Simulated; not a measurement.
Excited configurations of the francium ion Fr+: one electron is placed in a higher orbital outside [Hg] 6p5. The ground configuration is [Rn]. Method: non-relativistic Kohn-Sham, r2SCAN, spin-polarised, spherical densities, point nucleus; open shells are filled with parallel spins first (spin-orbit coupling, left out, can overturn this in heavy ions); meta-GGA in the generalised Kohn-Sham scheme; relativity is left out, which matters for an element this heavy; computed with a radial shooting solver on a logarithmic mesh with Libxc functionals. Excitation = E - E(ground); binding = E(ion) - E, where the ion is the core of charge +2; n* = 2/sqrt(2 binding) in atomic units, and the quantum defect is n - n*.

| outer orbital | excitation (eV) | binding (eV) | n* | quantum defect | eigenvalue (eV) | <r> (bohr) |
|---|---|---|---|---|---|---|
| 6d | 13.132 | 8.864 | 2.478 | 3.522 | -6.015 | 3.497 |
| 6f | 18.730 | 3.267 | 4.082 | 1.918 | -2.375 | 9.661 |
| 7s | 13.231 | 8.765 | 2.492 | 4.508 | -7.091 | 4.895 |
| 7p | 15.299 | 6.697 | 2.851 | 4.149 | -5.332 | 5.926 |
| 7d | 17.748 | 4.248 | 3.579 | 3.421 | -3.237 | 8.538 |
| 7f | 19.836 | 2.160 | 5.019 | 1.981 | -1.667 | 16.43 |

The Delta-SCF ionisation energy is 21.996 eV (NIST Atomic Spectra Database: 22 eV, semi-empirical). Self-interaction in the functional shifts the binding energies and quantum defects, so they are the method's values and not measured ones. Relativity is left out here, which matters for elements this heavy. Open shells are spherical and high-spin; term and fine-structure splittings are not resolved.

Cost: 8 timed runs behind this took 0.23 to 0.37 s of wall time each (median 0.26 s), on one thread (processor not recorded).
